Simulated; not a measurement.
Values are calculated unless marked as measured or tabulated.
Species: Bh7+. Configuration: [Rn] 5f13 7f1 (not the ground configuration). Level of theory: Dirac Kohn-Sham, PBE, spin-unpolarised, spherical densities, point nucleus; open shells fill j = l - 1/2 first (a radial shooting solver on a logarithmic mesh with Libxc functionals).

Unscreened Slater integrals over Kohn-Sham orbitals (eV). Large and small components are both included. Empty in this configuration: 7f7/2.

integral           value
F0(7f5/2,7f5/2)   5.8834
F2(7f5/2,7f5/2)   3.1193
F4(7f5/2,7f5/2)   2.1812
F0(7f5/2,6p3/2)   7.8172
F2(7f5/2,6p3/2)   1.8688
G2(7f5/2,6p3/2)  0.93462
G4(7f5/2,6p3/2)  0.68493
F0(7f5/2,5f7/2)   8.1501
F2(7f5/2,5f7/2)   1.2170
F4(7f5/2,5f7/2)  0.53742
G2(7f5/2,5f7/2)  0.36137
G4(7f5/2,5f7/2)  0.30517
G6(7f5/2,5f7/2)  0.24927
F0(7f5/2,5f5/2)   8.1636
F2(7f5/2,5f5/2)   1.1950
F4(7f5/2,5f5/2)  0.52693
G0(7f5/2,5f5/2)  0.28256
G2(7f5/2,5f5/2)  0.36168
G4(7f5/2,5f5/2)  0.30322
F0(7f5/2,7f7/2)   5.8640
F2(7f5/2,7f7/2)   3.1058
F4(7f5/2,7f7/2)   2.1711
G2(7f5/2,7f7/2)   3.1036
G4(7f5/2,7f7/2)   2.1701
G6(7f5/2,7f7/2)   1.6742
F0(6p3/2,6p3/2)   18.861
F2(6p3/2,6p3/2)   10.445
F0(6p3/2,5f7/2)   21.940
F2(6p3/2,5f7/2)   8.9988
G2(6p3/2,5f7/2)   4.4015
G4(6p3/2,5f7/2)   3.5220
F0(6p3/2,5f5/2)   22.044
F2(6p3/2,5f5/2)   8.8723
G2(6p3/2,5f5/2)   4.1576
G4(6p3/2,5f5/2)   3.3581
F0(6p3/2,7f7/2)   7.7770
F2(6p3/2,7f7/2)   1.8447
G2(6p3/2,7f7/2)  0.89008
G4(6p3/2,7f7/2)  0.65577
F0(5f7/2,5f7/2)   30.186
F2(5f7/2,5f7/2)   15.376
F4(5f7/2,5f7/2)   10.223
F6(5f7/2,5f7/2)   7.5827
F0(5f7/2,5f5/2)   30.517
F2(5f7/2,5f5/2)   15.534
F4(5f7/2,5f5/2)   10.329
G2(5f7/2,5f5/2)   15.495
G4(5f7/2,5f5/2)   10.307
G6(5f7/2,5f5/2)   7.6464
F0(5f7/2,7f7/2)   8.1115
F2(5f7/2,7f7/2)   1.2098
F4(5f7/2,7f7/2)  0.53620
F6(5f7/2,7f7/2)  0.34349
G0(5f7/2,7f7/2)  0.28713
G2(5f7/2,7f7/2)  0.36921
G4(5f7/2,7f7/2)  0.30975
G6(5f7/2,7f7/2)  0.25250
F0(5f5/2,5f5/2)   30.861
F2(5f5/2,5f5/2)   15.711
F4(5f5/2,5f5/2)   10.451
F0(5f5/2,7f7/2)   8.1251
F2(5f5/2,7f7/2)   1.1884
F4(5f5/2,7f7/2)  0.52630
G2(5f5/2,7f7/2)  0.36888
G4(5f5/2,7f7/2)  0.30731
G6(5f5/2,7f7/2)  0.24997
F0(7f7/2,7f7/2)   5.8449
F2(7f7/2,7f7/2)   3.0933
F4(7f7/2,7f7/2)   2.1624
F6(7f7/2,7f7/2)   1.6683

Cost: the calculation behind this took 0.23 s of wall time on one thread (processor not recorded).
